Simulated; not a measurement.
Results of a calculation; reference values are marked as such.
Species: In4+. Configuration: [Ar] 3d10 4s1 4p6 4d9 5p1 (not the ground configuration). Code: a radial shooting solver on a logarithmic mesh with Libxc functionals. Model: scalar-relativistic Kohn-Sham, PBEsol, spin-polarised, spherical densities, finite nucleus; open shells are filled with parallel spins first (spin-orbit coupling, left out, can overturn this in heavy ions); Fermi nuclear charge, rms radius 4.6156 fm.

Normalised radial functions P(r) = r R(r), r in bohr:

r,4s down,4p down,4d down
0.001792,0.0876,0.0026,0.0000
0.002738,0.1238,0.0055,0.0000
0.004183,0.1701,0.0116,0.0001
0.006393,0.2234,0.0244,0.0004
0.00969,0.2713,0.0495,0.0012
0.01481,0.2893,0.0981,0.0037
0.02263,0.2307,0.1822,0.0114
0.03457,0.0461,0.3039,0.0331
0.05241,-0.2451,0.4201,0.0866
0.08009,-0.4709,0.4092,0.2027
0.1224,-0.2773,0.0949,0.3895
0.187,0.3891,-0.4571,0.5502
0.2835,0.7067,-0.6409,0.4361
0.4332,-0.1388,0.0975,-0.1393
0.6619,-1.1959,1.0718,-0.8492
1.011,-1.0199,1.0622,-1.0286
1.546,-0.3087,0.4126,-0.6186
2.343,-0.0311,0.0611,-0.1878
3.58,-0.0006,0.0022,-0.0210
5.471,0.0000,0.0000,-0.0005

4s down (empty): eigenvalue -175.83 eV, 3 radial nodes at r = 0.0372, 0.149, 0.413 bohr, <r> = 0.837 bohr, 90 % of the charge inside 1.21 bohr. 4p down: eigenvalue -133.61 eV, 2 radial nodes at r = 0.132, 0.417 bohr, <r> = 0.902 bohr, 90 % of the charge inside 1.32 bohr. 4d down: eigenvalue -71.681 eV, 1 radial node at r = 0.400 bohr, <r> = 1.07 bohr, 90 % of the charge inside 1.64 bohr.

The calculation behind this took 0.18 s (wall time) on one thread (processor not recorded).
